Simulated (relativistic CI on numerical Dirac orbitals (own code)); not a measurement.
Calculated at this level of theory: Dirac-Coulomb-Breit CI, separate exchange-only KLI orbitals for each configuration, model QED, unscaled Slater integrals (own radial code, finite nucleus).

The strongest absorption lines from the ground level of an ion, among the configurations computed and to levels below about 2880 eV (vacuum wavelength in Å, gf): 8.1353 (1.6), 8.1423 (4.2), 8.1690 (4.2), 8.3767 (0.14), 8.7305 (1.8), 8.7395 (0.49), 8.9246 (0.6), 23.281 (1.3).

Q: Which ion is it?
A. Lv83+
B. Lv85+
C. No69+
D. Lv81+

A: A. Lv83+ has 33 electrons and the ground level 4s²4p³ ²P°3/2; the strongest line goes to 4s²4p²4d ²D5/2. The pattern of lines fixes the number of electrons, and along that sequence the line energies rise steadily with the charge (about as its square where n changes within one kind of shell, about linearly where n is kept but much faster in heavy ions where fine structure, which grows about as Z⁴, sets the gap, and irregularly where shells cross), which fixes Z. Configurations outside the model, such as inner-shell arrays, can give stronger lines. At this charge energies of transitions that change n are usually good to better than 1 %, and those within a shell (Δn = 0) to a few per cent.

LS names give the leading component of a level, which can be under half, so a name can repeat, a term be missing and a line seem to break the LS rules.

Cost: the run behind this needed 0.77 s on one thread (processor not recorded).
